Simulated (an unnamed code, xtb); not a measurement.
One start relaxed at several levels (xtb for GFN2-xTB, else the unnamed code in def2-TZVP; the unnamed code runs unrestricted): Cl5Si2 (intended: SMILES Cl[Si](Cl)[Si](Cl)(Cl)Cl), every atom displaced at random, sigma 0.30 A.

```xyz
7

Cl     1.5546     0.1365    -2.2395
Si    -0.7063     0.7163    -0.9818
Cl    -1.0639     2.0928    -1.0375
Si    -0.0977    -0.4530     0.6140
Cl     1.1447     0.0351     1.6113
Cl    -1.5389    -0.3760     1.6187
Cl     0.7075    -2.1518     0.4150
```
Charge 0, spin multiplicity 2.

Bonds are judged by distance (1.2 times the sum of covalent radii, 1.32 for bridging hydrogen, 1.5 where pieces are held stiffly; atoms across a flat four-ring of two O, N, S or halogen bridges, and doubly bridged s-block atoms, are not joined).

The multiplicity alone is fixed; the levels may sit in different spatial states.

```
level                                                        first stationary point  lowering from it (kcal/mol)  final structure  point group  Cl–Si bonds (Å)  Si–Si bonds (Å)  lowest mode (cm⁻¹)  rough cost (core-s, shared machine)
------------  ---------------------------------------------------------------------  ---------------------------  ---------------  -----------  ---------------  ---------------  ------------------  -----------------------------------
GFN2-xTB      very flat minimum (lowest mode 16 cm⁻¹; its symmetry is not resolved)                          0.0       same bonds           Cs   2.027 to 2.032            2.317                  16                                    -
PBE                                                                         minimum                          0.0       same bonds           Cs   2.055 to 2.070            2.372                  21                                  600
B3LYP (VWN5)                                                                minimum                          0.0       same bonds           Cs       (withheld)       (withheld)                  22                                 2000
```

### Question
Estimate the withheld B3LYP (VWN5) entries.

### Answer

- B3LYP (VWN5), Cl–Si bonds (Å): 2.052 to 2.067
- B3LYP (VWN5), Si–Si bonds (Å): 2.375

GFN2-xTB: This xTB method has no spin polarisation; the multiplicity only sets the occupations.
PBE, B3LYP (VWN5): At the end point <S²> = 0.75.
